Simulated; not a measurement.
Values are calculated unless marked as measured or tabulated.
Species: U64+. Configuration: [Ar] 3d10 (the NIST ground configuration).

Code: a radial shooting solver on a logarithmic mesh with Libxc functionals. Model: scalar-relativistic Kohn-Sham, PBE, spin-unpolarised, spherical densities, point nucleus.

Energy parts (eV):
total: -662221.63
kinetic: 794656.16
electron-nucleus: -1546964.21
Hartree: 98661.24
exchange-correlation: -8574.82

Orbitals (lengths in bohr, moments of r in powers of bohr; <r^-3> diverges for s and p1/2; r(max) is where P^2 peaks):
\begin{tabular}{lrrrrrr}
orbital & occ. & eigenvalue (eV) & <r^2> & <r^-3> & r(max) & <r> \\ \hline
1s & 2 & -120225.0 & 0.0002611 & - & 0.008111 & 0.01363 \\
2s & 2 & -25729.70 & 0.003884 & - & 0.04819 & 0.05713 \\
2p & 6 & -22050.03 & 0.003471 & 47850 & 0.04119 & 0.05322 \\
3s & 2 & -9276.465 & 0.02398 & - & 0.1351 & 0.1448 \\
3p & 6 & -8241.096 & 0.02535 & 12230 & 0.1374 & 0.1479 \\
3d & 10 & -7394.431 & 0.02073 & 1371 & 0.1116 & 0.1337 \\
\end{tabular}

The highest occupied level is 3d at -7394.4 eV. For comparison, the ionisation energy in NIST's Atomic Spectra Database is 7393 eV (theoretical). In exact Kohn-Sham theory the highest level is minus the ionisation energy; the functional's error, spin-orbit coupling or QED terms that a run lacks, the filling of open shells and the uncertainty of a tabulated value can all part the two.

Beside tabulated values, note that scalar-relativistic runs lack spin-orbit coupling.

Timing: the run behind this took 0.09 s on one thread (processor not recorded).
